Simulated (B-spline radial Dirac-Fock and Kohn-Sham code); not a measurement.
Relative photoemission cross sections at Mg Kα (1253.6 eV): 4s, 4p1/2, 4p3/2, Eu to Ra

Calculated with a radial atomic solver, using independent-particle photoionisation in a Dirac-Hartree-Slater potential with a Latter tail, all multipoles, thresholds from Dirac-Fock ΔSCF. Cross sections are relative to C 1s, computed as 22.79 kb at this energy; β is from the dipole term. Free atoms in their tabulated ground configurations, whose changes along a row show as steps; without correlation, outer binding energies come out low.

```csv
Z,element,σ 4s,σ 4p1/2,σ 4p3/2,β 4p3/2,binding 4p3/2 (eV)
63,Eu,1.18,1.37,3.02,1.61,272.4
64,Gd,1.22,1.41,3.14,1.60,291.6
65,Tb,1.24,1.43,3.22,1.59,294.1
66,Dy,1.27,1.45,3.31,1.57,305.1
67,Ho,1.29,1.47,3.41,1.55,316.2
68,Er,1.31,1.49,3.50,1.54,327.5
69,Tm,1.33,1.50,3.58,1.52,338.9
70,Yb,1.35,1.51,3.67,1.50,350.4
71,Lu,1.37,1.53,3.77,1.48,371.3
72,Hf,1.39,1.54,3.87,1.46,392.9
73,Ta,1.41,1.55,3.98,1.43,415.1
74,W,1.43,1.56,4.08,1.40,438.0
75,Re,1.44,1.56,4.19,1.38,461.6
76,Os,1.46,1.56,4.30,1.35,485.9
80,Hg,1.50,1.52,4.73,1.20,588.7
81,Tl,1.50,1.50,4.84,1.16,622.3
82,Pb,1.50,1.48,4.94,1.11,656.8
86,Rn,1.48,1.34,5.35,0.87,803.9
88,Ra,1.46,1.26,5.55,0.72,892.8
```
